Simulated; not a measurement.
Ds I, configuration [Hg] 5f14 6p5.75 6d9.25 7s1 (fractional occupations, a model configuration). All-electron calculation, scalar-relativistic Kohn-Sham, r2SCAN, spin-polarised, spherical densities, finite nucleus; open shells are filled with parallel spins first (spin-orbit coupling, left out, can overturn this in heavy ions); meta-GGA in the generalised Kohn-Sham scheme; Fermi nuclear charge, rms radius 6.05 fm (estimated from 0.836 A^(1/3) + 0.57 fm). Program: a radial shooting solver on a logarithmic mesh with Libxc functionals.

Local quantities along the radius. ELF = 1/(1 + alpha^2) is the electron localisation function; alpha = (tau - tau_W)/tau_unif compares the Pauli kinetic energy density with that of the uniform gas (summed over spins); -r V(r) is the screened charge that the Kohn-Sham potential of spin up presents (atomic units); s = |grad rho|/(2 (3 pi^2)^(1/3) rho^(4/3)) is the reduced gradient. tau is taken from the large components.

r (bohr)     ELF    alpha  -r V(r)       s
0.000626   1.000  0.01292    109.5   1.184
0.0007346  1.000  0.01439    109.4   1.098
0.0008552  1.000  0.01606    109.3   1.026
0.001004   1.000  0.01822    109.2  0.9596
0.001168   1.000  0.02076    109.0  0.9050
0.001371   0.999  0.02411    108.8  0.8562
0.001596   0.999  0.02817    108.7  0.8177
0.001873   0.999  0.03372    108.4  0.7851
0.002198   0.998  0.04114    108.1  0.7605
0.002559   0.997  0.05069    107.8  0.7443
0.003003   0.996  0.06466    107.4  0.7348
0.003496   0.993  0.08355    107.0  0.7327
0.004102   0.987   0.1127    106.5  0.7376
0.004776   0.977   0.1542    106.0  0.7485
0.005604   0.953   0.2213    105.3  0.7647
0.006524   0.907   0.3206    104.7  0.7813
0.007656   0.811   0.4823    103.8  0.7924
0.008985   0.657   0.7220    102.8  0.7831
0.01046    0.493    1.014    101.7  0.7379
0.01227    0.370    1.304    100.4  0.6387
0.01429    0.334    1.413    99.15  0.5070
0.01677    0.382    1.273    97.58  0.3756
0.01952    0.496    1.007    95.94  0.3010
0.02291    0.636   0.7567    94.04  0.2866
0.02667    0.727   0.6135    91.99  0.3181
0.0313     0.754   0.5709    89.58  0.3775
0.03673    0.703   0.6493    86.92  0.4427
0.04276    0.571   0.8660    84.10  0.4799
0.05018    0.406    1.210    80.87  0.4426
0.05841    0.348    1.370    77.52  0.3215
0.06855    0.439    1.131    73.97  0.2081
0.0798     0.598   0.8197    70.33  0.2015
0.09365    0.693   0.6654    66.20  0.2759
0.109      0.658   0.7215    62.00  0.3711
0.1279     0.481    1.039    57.33  0.4225
0.1501     0.336    1.404    52.49  0.3214
0.1748     0.412    1.194    48.16  0.1771
0.2051     0.616   0.7895    43.54  0.1809
0.2388     0.705   0.6462    39.12  0.2924
0.2802     0.636   0.7567    34.48  0.4445
0.3262     0.415    1.188    30.20  0.5258
0.3828     0.287    1.576    26.00  0.3694
0.4457     0.448    1.110    22.50  0.2018
0.523      0.635   0.7581    18.91  0.2440
0.6137     0.634   0.7597    15.46  0.3608
0.7145     0.538   0.9270    12.52  0.4526
0.8384     0.446    1.114    9.910  0.4889
0.9761     0.444    1.119    7.877  0.4819
1.145      0.503   0.9943    6.106  0.4941
1.333      0.537   0.9277    4.726  0.5445
1.565      0.520   0.9615    3.572  0.6208
1.822      0.475    1.050    2.737  0.7051
2.138      0.427    1.159    2.090  0.8191
2.509      0.374    1.293    1.615  0.9923
2.921      0.305    1.509    1.239   1.256
3.427      0.206    1.961   0.8034   1.701
3.99       0.111    2.832   0.6723   2.386
4.682      0.041    4.812   0.3756   3.607
5.451      0.012    9.232   0.2974   5.652
6.397      0.002    21.62   0.2058   9.689
7.447      0.000    57.09   0.1247   17.32
8.739      0.000    188.8  0.06145   34.61

On this mesh the ELF has minima near r = 0.014, 0.058, 0.15, 0.38, 0.98 bohr, which separate the shells, and maxima near 0.031 (0.75), 0.094 (0.69), 0.24 (0.71), 0.52 (0.64), 1.3 (0.54).

Self-consistent cycle (total energy in hartree, residual of the potential): 1: -44672.33764, 2e+01; 2: -44678.91327, 1e+01; 3: -44679.63659, 2e+00; 4: -44679.46735, 2e-01; 5: -44679.59984, 2e-02; 6: -44679.60061, 9e-03; 7: -44679.60433, 3e-03; 8: -44679.60427, 3e-04; 9: -44679.60430, 2e-04; 10: -44679.60430, 6e-06.

Run time: the calculation behind this took 0.3 s (wall time) on one thread of Arm Neoverse V2. The host was shared, so the time is rough.
